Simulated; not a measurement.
Results of a calculation; reference values are marked as such.
Zn2+, configuration [Ne] 3s1 3p6 3d10 4p1 (not the ground configuration).

Level of theory: scalar-relativistic Kohn-Sham, OLYP, spin-polarised, spherical densities, point nucleus; open shells are filled with parallel spins first (a radial shooting solver on a logarithmic mesh with Libxc functionals).

Energy parts (eV):
| part | energy |
|---|---|
| total | -48727.220 |
| kinetic | 49503.028 |
| electron-nucleus | -116600.444 |
| Hartree | 20309.056 |
| exchange-correlation | -1938.861 |

Orbitals (lengths in bohr, moments of r in powers of bohr; <r^-3> diverges for s and p1/2; r(max) is where P^2 peaks):
orbital,occ.,eigenvalue (eV),r(max),<r^-3>
1s up,1,-9561.327,0.03291,-
1s down,1,-9560.508,0.03291,-
2s up,1,-1192.998,0.1892,-
2s down,1,-1192.267,0.1892,-
2p up,3,-1039.105,0.1520,795.8
2p down,3,-1038.346,0.1520,795.8
3s up,1,-162.2552,0.5867,-
3s down,0,-160.3500,0.5872,-
3p up,3,-116.1410,0.5899,105.1
3p down,3,-114.3491,0.5907,104.4
3d up,5,-41.4193,0.5572,10.61
3d down,5,-39.9348,0.5584,10.50
4p up,1,-18.5096,2.181,7.432
4p down,0,-18.1502,2.237,7.060

The highest occupied level is 4p up at -18.510 eV. The configuration is held as typed, so some empty levels lie below it. The density falls to 0.001 e/bohr^3 at r = 3.64 bohr. Summed over all electrons, <r^2> = 20.33 bohr^2, which gives a Langevin (diamagnetic) susceptibility term of -16.1 x 10^-6 cm^3/mol. Spin moment in Bohr magnetons: 2.

The run behind this took 0.18 s on one thread (processor not recorded).
